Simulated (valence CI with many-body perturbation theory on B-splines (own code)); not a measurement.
## No78+: calculated level list

Level of theory: configuration interaction combined with many-body perturbation theory (CI+MBPT): six valence electrons over a frozen Dirac-Fock core [Ar], a basis of 7 s, 7 p, 8 d, 6 f, 4 g, 1 h functions for each j, with the one-electron correlation potential Σ1 (screened to all orders), the two-electron term Σ2, the three-electron term Σ3, Breit, model QED; selected single and double excitations, second order for the rest, scaled by the run's own slope (own B-spline code, finite nucleus).

The last digits are not significant, and no measured levels were compared; by estimate large intervals hold to a few tenths of a per cent, small ones and those within an open d or f shell to about a per cent. Among the levels kept, up to 410 cm⁻¹ of a level comes from second order outside the variational space, and about a tenth of that is noise between levels of different J, which matters for small intervals. Only levels of the ground parity were solved; by the run's estimate the other parity begins above the list, which can be wrong where configurations are misplaced.

Levels 1 to 15 of 15, with energies above the lowest level, (3d3/2^4 3d5/2^2) J=4. "Leading %" is the weight of the configuration and term that name the level; weights of strongly mixed levels are sums over their largest components and can fall short, and the name can then belong to a minority configuration. In the jj column 3d3/2^4 stands for four electrons in 3d with j = 3/2.

```csv
No.,Configuration,Term,J,E (eV),Leading %,Leading jj,g,Second component
1,3d6,3F,4,0.00,43,3d3/2^4 3d5/2^2 (100 %),1.191,22 % 3d6 5D
2,3d6,3P,2,13.63,35,3d3/2^4 3d5/2^2 (100 %),1.202,23 % 3d6 3D
3,3d6,3P,0,45.91,60,3d3/2^4 3d5/2^2 (99 %),,32 % 3d6 1S
4,3d6,5D,4,309.24,47,3d3/2^3 3d5/2^3 (100 %),1.172,23 % 3d6 3H
5,3d6,5D,3,310.07,52,3d3/2^3 3d5/2^3 (100 %),1.280,31 % 3d6 3F
6,3d6,3H,6,318.01,62,3d3/2^3 3d5/2^3 (100 %),1.079,38 % 3d6 1I
7,3d6,5D,1,318.43,38,3d3/2^3 3d5/2^3 (100 %),1.179,32 % 3d6 3P
8,3d6,3G,5,319.44,63,3d3/2^3 3d5/2^3 (100 %),1.115,37 % 3d6 3H
9,3d6,3F,2,332.80,46,3d3/2^3 3d5/2^3 (100 %),0.999,28 % 3d6 3P
10,3d6,3D,3,334.67,35,3d3/2^3 3d5/2^3 (100 %),1.059,23 % 3d6 1F
11,3d6,3P,0,347.24,51,3d3/2^3 3d5/2^3 (99 %),,43 % 3d6 1S
12,3d6,1G,4,356.41,51,3d3/2^3 3d5/2^3 (100 %),1.039,25 % 3d6 3F
13,3d6,3F,3,359.63,60,3d3/2^3 3d5/2^3 (100 %),1.043,35 % 3d6 1F
14,3d6,3P,1,360.03,76,3d3/2^3 3d5/2^3 (100 %),1.286,19 % 3d6 3D
15,3d6,1D,2,360.78,32,3d3/2^3 3d5/2^3 (99 %),1.103,26 % 3d6 3P
```

The ionisation energy to 3d5 2D_5/2 of the next ion comes out as 10469 eV (NIST: 10470 ± 120 eV (theoretical)). All 15 levels together are meant to be complete up to 375.23 eV.

Timing: the run behind this took 2.9 min on one thread of Intel Xeon at 2.3 GHz. The host was shared with other jobs.
